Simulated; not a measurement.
Reactions of `F[SiH2][GeH2][SiH3]`.

Calculated with an electronic-structure code (gas phase, PBE0-D4/def2-TZVP geometries, no zero-point term in ΔE). CBS: MP2 limit from def2 TZ/QZ plus the TZ coupled-cluster correction, frozen cores. This one scheme is used for every species. For Ga, Ge outer-core shells are correlated without core-valence functions, which leaves a few kJ/mol of doubt a bond. Scalar relativity is left out up to krypton. One conformer a species, not always the lowest.

Problem. Order these by ΔE at CCSD(T)/CBS, lowest first. (Best estimate.)
A. `F[SiH2][GeH2][SiH3]` + `N=CCl` → `[SiH3]/N=C/Cl` + `F[SiH2][GeH3]`
B. `F[SiH2][GeH2][SiH3]` + `BO[SiH2]S` → `BO[SiH2]S[SiH3]` + `F[SiH2][GeH3]`
C. `F[SiH2][GeH2][SiH3]` + `FCS` → `F[SiH2]C(F)S` + `[SiH3][GeH3]`
D. `F[SiH2][GeH2][SiH3]` + `[CH3][Al]([OH])[SiH3]` → `[CH3][Al]([SiH3])[O][SiH3]` + `F[SiH2][GeH3]`
E. `F[SiH2][GeH2][SiH3]` + `C[O][Ga]([OH])[SH]` → `C[O][Ga]([SH])[O][SiH3]` + `F[SiH2][GeH3]`
F. `F[SiH2][GeH2][SiH3]` + `CO[SiH2]N` → `CO[SiH2]N[SiH2]F` + `[SiH3][GeH3]`

Solution. D (-84.0 kJ/mol), E (-74.9 kJ/mol), F (-64.1 kJ/mol), B (-39.0 kJ/mol), A (-20.9 kJ/mol), C (+27.5 kJ/mol).

Largest T1 diagnostic: 0.014, for `C[O][Ga]([OH])[SH]`.

Wall-clock times of runs on species here: PBE0-D4/def2-TZVP vibrational analysis (8 runs), 26 s to 2.7 min each. They ran on 2 to 4 threads of various Arm Neoverse and Intel Xeon processors (where recorded). Some shared hosts; development build.
